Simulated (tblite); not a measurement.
C₃H₄BN₂O₃ (doublet state).
Structure used (GFN2-xTB), in Å, numbered top down from 1:
```xyz
13
C3H4BN2O3 angstrom
C     -2.424   -0.609    0.103
O     -1.019   -0.769    0.038
B     -0.171    0.257    0.018
O     -0.573    1.546    0.054
C      1.376   -0.085   -0.064
N      1.991   -1.240   -0.094
C      3.272   -0.894   -0.167
N      3.523    0.372   -0.186
O      2.261    0.935   -0.117
H     -2.761    0.154   -0.601
H     -2.870   -1.572   -0.142
H     -2.719   -0.311    1.111
H      0.111    2.215    0.028
```

Calculated harmonic vibrations of the isolated species, GFN2-xTB (tblite), most abundant isotopes, no scaling. The method is semi-empirical: single wavenumbers can be off by several per cent or more. One conformer, not necessarily the lowest. Open shells enter through the occupations alone, without spin polarisation, and single modes of such species can be off by tens of per cent. The optimisation stopped once no atom felt more than 0.01 eV/Å.

Lowest wavenumbers of the output (negative numbers stand for imaginary wavenumbers):
```
mode    cm-1
  1     -57.1
  2      41.1
  3      98.8
  4     107.8
  5     199.9
  6     228.5
  7     327.6
  8     381.0
```

Question: Is this structure a minimum?

Answer: Not by this Hessian. 1 mode is imaginary beyond 20i (57i cm⁻¹), so at this level the point lies at or near a first-order saddle. The curvature is small, so loose convergence or finite differences may be the whole cause.

Question: Which atoms move in the imaginary mode?

Answer: 57i: H12 (hydrogen on carbon) 35 %, H10 (hydrogen on carbon) 32 %, H11 (hydrogen on carbon) 29 %. These are shares of the mass-weighted motion.

Question: What is the remedy?

Answer: Step along that mode in both directions, optimise again with tighter thresholds and repeat the frequencies. The zero-point energy of this point (51.6 kcal/mol) counts the 32 real modes alone, and thermal corrections from it aren't those of a minimum.

Time: 0.31 s wall. Hardware: Arm Neoverse V2, one thread (shared host). The figure is for the frequency step alone.
